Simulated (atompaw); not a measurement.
Pseudopotential generation for rubidium (Rb): PAW (atompaw), PBE, scalar-relativistic.

The input file (atompaw 4.2.0.5):

```
Rb 37
GGA-PBE scalarrelativistic loggrid 1500 logderivrange -4 5 226
5 5 3 0 0 0
5 0 1
5 1 0
0 0 0
c
c
c
v
v
c
c
v
v
c
2
3.00 2.40 2.50 1.55
n
n
y
0.2
n
modrrkj vanderbiltortho gaussian
3 0 vpsmatchnc
1.75
2.95
2.65
3.00
2.65
PWSCFOUT
UPFDX 0.0125d0 UPFXMIN -7.d0 UPFZMESH 37.d0
END
```

Command:

```bash
atompaw < Rb.input > Rb.log
```

Resulting log (summary file):

```
Completed calculations for Rb (AE)

 Exchange-correlation type: GGA, Perdew-Burke-Ernzerhof

 Radial integration grid is logarithmic
 r0 =   2.3004967E-04 h =   8.5118378E-03   n =      1500 rmax =   8.0000000E+01

 Scalar relativistic calculation

 AEatom converged in  35 iterations
   nz     =  37.00
   delta  =       9.099722512656E-15

 All Electron Orbital energies:
  n  l      occupancy      energy
  1  0      2.0000000E+00 -1.1049653E+03
  2  0      2.0000000E+00 -1.4760271E+02
  3  0      2.0000000E+00 -2.1902673E+01
  4  0      2.0000000E+00 -2.3441379E+00
  5  0      1.0000000E+00 -1.6401295E-01
  2  1      6.0000000E+00 -1.3084553E+02
  3  1      6.0000000E+00 -1.6528056E+01
  4  1      6.0000000E+00 -1.1733486E+00
  5  1      0.0000000E+00 -5.5035104E-02
  3  2      1.0000000E+01 -7.6411717E+00

 Total energy
   Total                    :    -5962.39294121811599

 ---
 Completed calculations for Rb (SC)

 Exchange-correlation type: GGA, Perdew-Burke-Ernzerhof

 Radial integration grid is logarithmic
 r0 =   2.3004967E-04 h =   8.5118378E-03   n =      1500 rmax =   8.0000000E+01

 Scalar relativistic calculation

 SCatom converged in   4 iterations
   nz     =  37.00
   delta  =       2.743804193737E-17

 Valence Electron Orbital energies:
  n  l      occupancy      energy
   4  0      2.0000000E+00 -2.3441379E+00
   5  0      1.0000000E+00 -1.6401295E-01
   4  1      6.0000000E+00 -1.1733486E+00
   5  1      0.0000000E+00 -5.5035104E-02

 Total energy
   Total                    :    -5962.39294121995863
   Valence                  :     -239.84879698731464

 PAW parameters:
       lmax =            2
         rc =    3.0189097798749014
        irc =         1115
   rc_shape =    2.4195198412346763
    rc_vloc =    2.5033244828660286
    rc_core =    1.5541062219808977
   Vloc: VPS match (norm-conservation) with l= 3;e=   0.0000E+00
   Projector type: modified RKKJ projectors + Vanderbilt ortho.
   Gaussian compensation charge shape with gausstol =   1.0000E-04

 Number of basis functions     5
 No.   n  nodes  l      Energy         Cp coeff         Occ
  1    4    3    0   -0.2344138E+01 -0.1867953E+01  0.2000000E+01
  2    5    4    0   -0.1640130E+00 -0.4576232E+02  0.1000000E+01
  3    4    2    1   -0.1173349E+01 -0.7100550E+01  0.6000000E+01
  4    5    3    1   -0.5503510E-01 -0.2380895E+03  0.0000000E+00
  5  999    1    2    0.2000000E+00 -0.7744920E+01  0.0000000E+00

 Eigenvalues of overlap operator (in the basis of projectors):
    1        5.75740959E-01
    2        1.98254814E+00
    3        1.01647320E+02
    4        1.32035758E+03
    5        2.74436160E+03

 Orbital leakage outside PAW augmentation regions
   orb  is_core?  %out_of_sphere
   1 0    T           0.00
   2 0    T           0.00
   3 0    T           0.00
   4 0    F           1.02
   5 0    F          90.17
   2 1    T           0.00
   3 1    T           0.00
   4 1    F           4.75
   5 1    F          97.73
   3 2    T           0.00

 Summary of PAW energies
   Total valence energy     :   -239.84856904224685
   Smooth energy            :     13.58848527139431
   One center               :   -253.43705431364117
   Smooth kinetic           :     10.47846824154858
   Vloc energy              :     -5.67376295987955
   Smooth exch-corr         :     -7.08080854396467
   One-center xc            :   -194.24337708775730
```

The run took about 6 s on one core of a shared server CPU.
